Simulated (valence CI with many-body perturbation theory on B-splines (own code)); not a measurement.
# Rn81+: what each term of the Hamiltonian does

Computed by configuration interaction combined with many-body perturbation theory (CI+MBPT): three valence electrons over a frozen Dirac-Fock core [He], radial functions for each j: 11 s, 11 p, 9 d, 7 f, 5 g, 2 h, 1 i, with the one-electron correlation potential Σ1 (screened to all orders), the two-electron term Σ2, the three-electron term Σ3, Breit, model QED; selected single and double excitations, second order for the rest (own B-spline code, finite nucleus).

The last digits are not significant, and no measured levels were compared; by estimate large intervals hold to a few tenths of a per cent, small ones and those within an open d or f shell to about a per cent.

Each rung adds one term. CI alone is the Dirac-Coulomb CI over the frozen core; QED comes last and gives the full result, which names the levels. Energies are above (2s^2 2p1/2) J=1/2 on the same rung, in eV.

Levels are named by their leading jj configuration (3d3/2^4 stands for four electrons in 3d with j = 3/2), which in mixed levels can hold well under half, so a name can repeat and another be missing. Letters in brackets count levels of one name in rising energy.

| Level | CI alone |
| --- | --- |
| (2s 2p1/2^2) J=1/2 | 354 |
| (2s^2 2p3/2) J=3/2 | 2984 |
| (2s 2p1/2 2p3/2) J=3/2 [a] | 3237 |
| (2s 2p1/2 2p3/2) J=5/2 | 3298 |
| (2s 2p1/2 2p3/2) J=1/2 | 3373 |
| (2s 2p1/2 2p3/2) J=3/2 [b] | 3383 |
| (2p1/2^2 2p3/2) J=3/2 | 3743 |
| (2s 2p3/2^2) J=5/2 | 6248 |
| (2s 2p3/2^2) J=1/2 | 6366 |
| (2s 2p3/2^2) J=3/2 | 6378 |
| (2p1/2 2p3/2^2) J=3/2 | 6665 |
| (2p1/2 2p3/2^2) J=5/2 | 6703 |
| (2p1/2 2p3/2^2) J=1/2 | 6755 |
| (2p3/2^3) J=3/2 | 9700 |
| (2s^2 3s) J=1/2 | 15284 |
| (2s^2 3p1/2) J=1/2 | 15399 |

**Question.** What do these energies become with core correlation, Breit and QED?

**Answer.** (2s 2p1/2^2) J=1/2 356 (+2.5); (2s^2 2p3/2) J=3/2 2949 (-35.1); (2s 2p1/2 2p3/2) J=3/2 [a] 3202 (-35.5); (2s 2p1/2 2p3/2) J=5/2 3245 (-53.6); (2s 2p1/2 2p3/2) J=1/2 3338 (-35.0); (2s 2p1/2 2p3/2) J=3/2 [b] 3339 (-44.2); (2p1/2^2 2p3/2) J=3/2 3704 (-38.2); (2s 2p3/2^2) J=5/2 6168 (-80.0); (2s 2p3/2^2) J=1/2 6303 (-62.4); (2s 2p3/2^2) J=3/2 6304 (-73.6); (2p1/2 2p3/2^2) J=3/2 6590 (-74.6); (2p1/2 2p3/2^2) J=5/2 6612 (-91.1); (2p1/2 2p3/2^2) J=1/2 6685 (-69.3); (2p3/2^3) J=3/2 9592 (-108.7); (2s^2 3s) J=1/2 15242 (-41.9); (2s^2 3p1/2) J=1/2 15357 (-42.9).

**Question.** How does the ionisation energy move along the ladder, and which term matters most?

**Answer.** CI alone 26882, + Σ1 26883, + Σ2 26883, + Σ3 26883, + Breit 26825, + QED 26822 eV. The largest step is Breit, -57 eV. NIST lists 26830 ± 160 eV (theoretical).

Time and hardware: the run behind this took 1.9 min on one thread of Arm Neoverse V1. The host was shared, so the time is rough.
